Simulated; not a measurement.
Al I, configuration [He] 2s2 2p5 3s2 3p2 (not the ground configuration). Calculated with a radial shooting solver on a logarithmic mesh with Libxc functionals: scalar-relativistic Kohn-Sham, PBEsol, spin-polarised, spherical densities, finite nucleus; open shells are filled with parallel spins first; Fermi nuclear charge, rms radius 3.061 fm.

Normalised radial functions P(r) = r R(r), r in bohr:

r	2s up	3s down	3p down
0.01196	0.2509	0.0726	0.0023
0.01742	0.3387	0.0980	0.0047
0.02537	0.4412	0.1276	0.0095
0.03696	0.5437	0.1570	0.0186
0.05382	0.6128	0.1764	0.0353
0.07839	0.5902	0.1684	0.0643
0.1142	0.3994	0.1103	0.1096
0.1663	-0.0141	-0.0136	0.1705
0.2422	-0.6024	-0.1844	0.2325
0.3527	-1.1463	-0.3215	0.2593
0.5137	-1.3308	-0.2962	0.1979
0.7482	-1.0322	-0.0300	0.0144
1.09	-0.5094	0.3815	-0.2592
1.587	-0.1435	0.6845	-0.5122
2.312	-0.0191	0.6677	-0.6054
3.367	-0.0009	0.3970	-0.4905
4.904	0.0000	0.1388	-0.2756
7.142	0.0000	0.0248	-0.1004
10.4	0.0000	0.0018	-0.0212

2s up: eigenvalue -125.96 eV, 1 radial node at r = 0.165 bohr, <r> = 0.608 bohr, 90 % of the charge inside 0.955 bohr. 3s down: eigenvalue -8.952 eV, 2 radial nodes at r = 0.161, 0.771 bohr, <r> = 2.28 bohr, 90 % of the charge inside 3.48 bohr. 3p down (empty): eigenvalue -2.950 eV, 1 radial node at r = 0.765 bohr, <r> = 2.95 bohr, 90 % of the charge inside 4.72 bohr.

The run behind this took 0.1 s of wall time on one thread (processor not recorded).
